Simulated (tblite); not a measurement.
Compound: C4H14PSi (charge +1).
Atom-mapped SMILES: `[CH3:1][C:2]([CH3:3])([CH3:4])[SiH2:5][PH3+:6]` (hydrogens: H7, H8, H9 on C1; H10, H11, H12 on C3; H13, H14, H15 on C4; H16, H17 on Si5; H18, H19, H20 on P6)

Computed with GFN2-xTB (tblite), gas phase: nudged elastic band of 9 images (0 to 8), spring 0.2 eV/Å², climbing image at the end, force threshold 0.05 eV/Å. No saddle search or frequency run followed, so the top image need not be a first-order saddle, and its height can exceed the method's true barrier by a kcal/mol or more.

The band describes a rotation about C2–Si5 (sp3 carbon bound to silicon, SiH2 silicon), followed by the dihedral C3–C2–Si5–P6, from the optimised start (60°) to a second optimised geometry at 180°.

Question: How does the energy change from image to image?

Answer: 
```json
{"image": "0", "dihedral (°)": "60", "E (kJ/mol)": "0.00", "C2–Si5 (Å)": "1.924", "C3···P6 (Å)": "3.59", "largest true force (eV/Å)": "0.01"}
{"image": "1", "dihedral (°)": "75", "E (kJ/mol)": "0.25", "C2–Si5 (Å)": "1.925", "C3···P6 (Å)": "3.82", "largest true force (eV/Å)": "0.04"}
{"image": "2", "dihedral (°)": "91", "E (kJ/mol)": "1.07", "C2–Si5 (Å)": "1.928", "C3···P6 (Å)": "4.04", "largest true force (eV/Å)": "0.04"}
{"image": "3", "dihedral (°)": "106", "E (kJ/mol)": "3.12", "C2–Si5 (Å)": "1.931", "C3···P6 (Å)": "4.26", "largest true force (eV/Å)": "0.05"}
{"image": "4", "dihedral (°)": "121", "E (kJ/mol)": "4.38", "C2–Si5 (Å)": "1.933", "C3···P6 (Å)": "4.44", "largest true force (eV/Å)": "0.05"}
{"image": "5", "dihedral (°)": "136", "E (kJ/mol)": "2.92", "C2–Si5 (Å)": "1.931", "C3···P6 (Å)": "4.59", "largest true force (eV/Å)": "0.04"}
{"image": "6", "dihedral (°)": "151", "E (kJ/mol)": "1.21", "C2–Si5 (Å)": "1.928", "C3···P6 (Å)": "4.70", "largest true force (eV/Å)": "0.04"}
{"image": "7", "dihedral (°)": "166", "E (kJ/mol)": "0.56", "C2–Si5 (Å)": "1.925", "C3···P6 (Å)": "4.77", "largest true force (eV/Å)": "0.04"}
{"image": "8", "dihedral (°)": "180", "E (kJ/mol)": "-0.01", "C2–Si5 (Å)": "1.925", "C3···P6 (Å)": "4.77", "largest true force (eV/Å)": "0.01"}
```

Barriers of this band. The top is image 4 at 121°: 4.4 kJ/mol in either direction, as the ends lie within 0.002 eV of each other. The central bond is 0.009 Å longer at the top than at the start.

Question: What rate follows at 250 K for crossing this barrier forward?

Answer: Taking the electronic barrier for the free energy of activation (no zero-point or entropy terms, transmission 1), rate = (kT/h)·exp(−ΔE/kT) ≈ 6 × 10^11 s⁻¹, whose inverse is 2 × 10^-12 s. An error of 1 kcal/mol in the barrier changes this by a factor of 7, and the method and the loose band can each miss by that much or more. The barrier is only 2.1 kT, where transition-state theory is rough.

Question: How long is the path, and how are the images spaced?

Answer: Cartesian distances between aligned neighbours (all atoms, Å): 1.06, 1.05, 1.04, 1.04, 1.04, 1.04, 1.04, 1.00; the sum is 8.31 Å, and the top lies 50 % of the way along.

The cost below is that of the whole band run. Hardware: one thread, Intel Xeon at 2.50 GHz (x86_64), no GPU, shared host with 64 logical CPUs at a one-minute load of 59. Cost: 8.0 s wall, 0.18 GiB resident at most.
